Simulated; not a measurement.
Results of a calculation; reference values are marked as such.
Valence configurations of the nobelium ion No2+ (all share [Rn]). Level of theory: Dirac Kohn-Sham, PBEsol, spin-unpolarised, spherical densities, point nucleus; open shells fill j = l - 1/2 first (a radial shooting solver on a logarithmic mesh with Libxc functionals). Energies are relative to 5f14; eigenvalues in eV.

| valence | E (eV) | e(5f5/2) | e(5f7/2) | e(6d3/2) | e(7p1/2) | e(7s1/2) |
|---|---|---|---|---|---|---|
| 5f14 | 0.000 | -22.022 | -19.679 | - | - | - |
| 5f13.5 7s0.5 | 2.349 | -25.199 | -22.801 | - | - | -17.025 |
| 5f13.5 6d0.5 | 3.503 | -24.334 | -21.938 | -14.202 | - | - |
| 5f13.5 7p0.5 | 4.719 | -25.771 | -23.372 | - | -12.628 | - |
| 5f13 7s1 | 5.798 | -28.509 | -26.054 | - | - | -18.012 |
| 5f13 7p1 | 10.767 | -29.627 | -27.169 | - | -13.692 | - |
| 5f12.5 6d1 7p0.5 | 14.405 | -30.536 | -28.031 | -16.781 | -13.319 | - |
| 5f12 7s2 | 16.273 | -35.444 | -32.876 | - | - | -19.877 |
| 5f12 6d2 | 18.569 | -31.456 | -28.901 | -16.475 | - | - |
| 5f11.5 6d1 7s1 7p0.5 | 26.563 | -37.445 | -34.827 | -19.598 | -14.651 | -20.116 |

NIST lists [Rn] 5f14 as the ground configuration; this level of theory agrees among the configurations tried. The energies are those of spherical spin-averaged densities, not of single terms.

Time and hardware: 10 timed runs behind this took 0.24 to 0.27 s of wall time each (median 0.26 s), on one thread (processor not recorded).
